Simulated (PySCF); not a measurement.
# NMR data sheet: C5H11FSi

- Formula: C5H11FSi
- SMILES: C[SiH](C)/C=C/CF
- InChI: InChI=1S/C5H11FSi/c1-7(2)5-3-4-6/h3,5,7H,4H2,1-2H3/b5-3+
- Point group of the computed structure: Cs
- Degrees of unsaturation: 1
- Carbon signals: 4
- Proton signals: 5

Atom-mapped SMILES (the numbers label the heavy atoms): `[CH3:1][SiH:2]([CH3:3])/[CH:4]=[CH:5]/[CH2:6][F:7]` (H(Xn): hydrogen on atom n).

- shielding tensors at PBE0/pcSseg-1 (GIAO)
- GFN2-xTB structure
- program: PySCF 2.14.0 with density-fitted response routines
- gas phase, non-relativistic Hamiltonian, fast rotation and ring inversion assumed for equivalent nuclei, a single conformation

Chemical shifts δ = σref − σ; 1H (σref 31.72), 13C (σref 186.93), 29Si (σref 349.16) vs TMS; 19F (σref 170.95) vs CFCl3, all at this level.

| carbon | δC, type | δH (multiplicity) | HMBC from (2–3 bonds) | span of the C tensor (ppm) |
| --- | --- | --- | --- | --- |
| C1/C3 | -2.0, CH3 | 0.19 (d) | H(C4), H(Si2), H(C1)/H(C3) | 8 |
| C4 | 132.7, CH | 6.51 (m) | H(C5), H(C6), H(Si2), H(C1)/H(C3) | 247 |
| C5 | 150.6, CH | 6.27 (m) | H(C4), H(C6), H(Si2) | 222 |
| C6 | 87.4, CH2 | 5.26 (m) | H(C4), H(C5) | 74 |

Other nuclei:
```json
{"atoms": "H(Si2)", "nucleus": "1H", "environment": "hydrogen on a silicon bonded to 3 C", "δ (ppm)": "4.57", "σ (ppm)": "27.15"}
{"atoms": "F7", "nucleus": "19F", "environment": "fluorine on an sp3 carbon", "δ (ppm)": "-261.2", "σ (ppm)": "432.2"}
{"atoms": "Si2", "nucleus": "29Si", "environment": "silicon bonded to 3 C, H", "δ (ppm)": "-16.8", "σ (ppm)": "365.9"}
```

Carbon types of the structure: 2 × CH, 1 × CH2, 2 × CH3, leaving 1 H on heteroatoms. δC 150.6, 132.7: alkene CH; an sp2 carbon of a C=C bond. δC 87.4: allylic sp3 CH2 bonded to F; deshielded by the electronegative neighbour. δC -2.0: methyl carbon bonded to Si; an electropositive neighbour leaves it electron-rich and shielded. δH 6.51, 6.27: hydrogen on an alkene CH; olefinic region. δH 0.19: hydrogen on a methyl carbon bonded to Si; an electropositive neighbour shields it, as in TMS itself.

Splittings by 19F in the carbon and heteronuclear signals aren't shown, as no couplings were computed. Shifts are as computed. Against solution values, carbons near 30 ppm lie about +3 ppm off and those near 130 ppm about +5 ppm. Of 1309 compounds with measured shifts, 239 miss one by over three times the rms of a fit or turn the order of signals round; such compounds aren't used in these exercises. Unscaled 19F shifts against computed CFCl3 carry errors that often reach 10 to 50 ppm. No couplings were computed; multiplicities are counted from neighbouring protons, with m where these are inequivalent, close in shift, in a saturated or five-membered ring or joined by F or P, and br s for small geminal =CH2 splittings.

The PBE0/pcSseg-1 NMR shielding run behind this (18 atoms in its input) took 62 s of wall time on one thread of Arm Neoverse N1, with a peak memory of 0.87 GiB. The host was shared with other jobs, which can slow a run.
